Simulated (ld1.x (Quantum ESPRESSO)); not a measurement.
**astatine: TM pseudisation with Wu–Cohen, scalar-relativistic reference atom.**

ld1.x (Quantum ESPRESSO) 7.5 input, shortened:

```
&input
   title='At', zed=85., rel=1, dft='WC', iswitch=3,
   config='[Xe] 4f14 5d10 6s2 6p4.5'
 /
 &inputp
   pseudotype=2, tm=.true., lloc=0,
   nlcc=.true., new_core_ps=.true., rcore=1.40
 /
3
6P  2  1   4.50   0.00  1.85  1.85  0.0
5D  3  2  10.00   0.00  1.65  1.65  0.0
6S  1  0   2.00   0.00  1.70  1.70  0.0
 &test
   configts(1)='5d10 6s2 6p4.5'
 /
```

All-electron outer shells of the reference configuration (Wu–Cohen, scalar-relativistic, ld1.x):

| shell | level (eV) | outermost node (bohr) | outermost maximum (bohr) |
| --- | --- | --- | --- |
| 5s | -190.87 | 0.43 | 0.74 |
| 5p | -121.12 | 0.46 | 0.81 |
| 5d | -43.90 | 0.49 | 0.97 |
| 6s | -23.56 | 0.93 | 1.70 |
| 6p | -10.49 | 1.07 | 2.16 |

(1) Estimate the cutoffs (Ry, on a coarse ladder) from which the occupation-weighted sum of valence levels, in a spherical-Bessel basis at the reference potential, stays within 10 and 1 mRy of its value at 400 Ry.

(2) What does a ghost test show?

(3) Which valence shell sets the plane-wave cutoff?

(4) Tests: 5d10 6s2 6p5; 5d10 6s2 6p4; 5d10 6s2 6p3; 5d10 6s2 6p1; 5d10 6s1 6p5; 5d10 6s1 6p6; 5d9 6s2 6p6. Which has the largest error in its energy relative to the reference configuration, and how large is it?

Results:

(1) 70 Ry and 110 Ry.

(2) No extra level below or beside the all-electron valence levels (p, d, s, f tested).

(3) 5d: its level needs 70 Ry to come within 1 mRy, against 50 Ry for 6s.

(4) 5d9 6s2 6p6, with -270 meV (all-electron minus pseudo) on +30.40 eV.

The calculation behind this took 1.8 s (wall time) on one thread (processor not recorded).
